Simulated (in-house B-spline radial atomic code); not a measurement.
# Response and correlation of Hs XLIX (Hs48+)

Closed shell [Kr] 4d10 4f14. Computed with a B-spline radial code for spherical atoms: Dirac-Hartree-Fock, relativistic RPA (time-dependent Dirac-Hartree-Fock) for the response and second-order many-body perturbation theory for correlation, no-pair Dirac-Coulomb Hamiltonian, finite nucleus.

The configuration is carried over from the isoelectronic series.

Command:
```bash
python run_mb.py task.json out
```
Settings (nuclear radius in fm, box in bohr, cutoff in hartree):
```
basis_form          2
Z                   108
core_configuration  [Kr] 4d10 4f14
rms_radius          5.96664
mass_number         269
speed_of_light      137.036
box_radius          2.0
lmax                7
intervals           55
virtual_cutoff      291600.0
```

Cost of the run: 15 s on 1 thread of Arm Neoverse V1 (shared host).

| multipole (bohr³, bohr⁵, bohr⁷) | uncoupled | coupled RPA |
| --- | --- | --- |
| dipole | 0.01037 | 0.0098589 |
| quadrupole | 0.0012 | 0.0012394 |
| octupole | 0.00019772 | ? |

Question: What is the coupled octupole polarisability?

Answer: 0.00021117 atomic units, +7 % against the uncoupled value.

Question: Which subshells carry the dipole polarisability?

Answer: 4f7/2 42.0 %, 4f5/2 30.1 %, 4d5/2 11.4 %.

Question: What does the dipole shielding factor come to?

Answer: The dipole shielding factor is 0.557, against the exact N/Z = 60/108 = 0.556 of the non-relativistic theorem.

Dipole polarisability at imaginary frequency:

```tsv
u (Eh)	α(iu) (bohr³)
0	0.009859
17.2	0.008876
51.4	0.005244
103	0.002412
172	0.001134
343	0.0003586
686	0.0001026
1720	1.794e-05
```

Question: What dispersion coefficients follow for two such ions (the dispersion part alone)?

Answer: C6 = (3/π)∫α(iu)²du = 0.004073 hartree·bohr⁶ and C8 = 0.00246 hartree·bohr⁸.

Lowest J = 1 odd-parity excitations:

```
energy (eV)  oscillator strength  leading channel  weight
     878.62                0.109     4f5/2 → d3/2   0.866
     889.81                0.679     4f7/2 → d5/2   0.864
     916.99               0.0338     4f5/2 → d5/2   0.988
     1068.8                0.467     4d3/2 → p1/2   0.996
     1183.3                0.662     4d5/2 → p3/2   0.991
     1266.1               0.0106     4f7/2 → g7/2   0.914
     1281.7                 1.22     4f7/2 → g9/2   0.672
     1290.4              0.00683     4d3/2 → p3/2   0.967
```

Second-order correlation energy by the highest angular momentum of the excited pair (hartree): s -0.05361, p -0.3298, d -0.7108, f -1.174, g -1.156, h -0.4328, i -0.2046, k -0.103.

Question: What is the second-order correlation energy at the partial-wave limit?

Answer: The listed waves sum to -4.1643 hartree; extrapolating the increments as (l + 1/2)⁻⁴ gives -4.3749 hartree, -1.98 eV per electron.
